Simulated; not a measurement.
Results of a calculation; reference values are marked as such.
Task: Numerical settings for the bohrium ion Bh2+, [Rn] 5f14 6d4 7s1. Level of theory: non-relativistic Kohn-Sham, PBEsol, spin-polarised, spherical densities, point nucleus; open shells are filled with parallel spins first (spin-orbit coupling, left out, can overturn this in heavy ions); relativity is left out, which matters for an element this heavy (a radial shooting solver on a logarithmic mesh with Libxc functionals). The defaults (mesh step 0.008 in ln r, mesh end at 40 bohr or more with all orbitals vanishing there, Anderson mixing 0.5 over 9 steps, residual threshold near 1e-9 with the energy settled to 1e-9 hartree or 1e-11 of itself, here a cap of 55 iterations) give E = -36732.234 hartree and 7s at -18.493 eV in 14 iterations. Times are rough (one thread of a shared host). One setting is changed at a time: mesh step in ln r 0.03; mesh step in ln r 0.12; mesh step in ln r 0.005; mesh end (bohr) 1; mesh end (bohr) 2; residual threshold 1e-05; residual threshold 0.1; mixing 0.05; linear mixing, mixing 0.5; linear mixing, mixing 1; mixing history 20; iteration cap 8. Which runs fail to converge, and which converge to a wrong energy?

Result: Not converged within the cap: mesh step in ln r 0.12; linear mixing, mixing 1; iteration cap 8. Settled on a wrong energy, with an occupied level pushed above zero by the early mesh end: mesh end (bohr) 1 (+468 hartree); mesh end (bohr) 2 (+18 hartree). Apart from these: no run marked as converged misses the energy by more than 1 mhartree.

Time and hardware: 13 timed runs behind this (5 unconverged or failed) lasted 0.02 to 5.5 s of wall time each (median 0.33 s), on one thread of Intel Xeon Platinum 8488C. The machines were shared with other jobs.
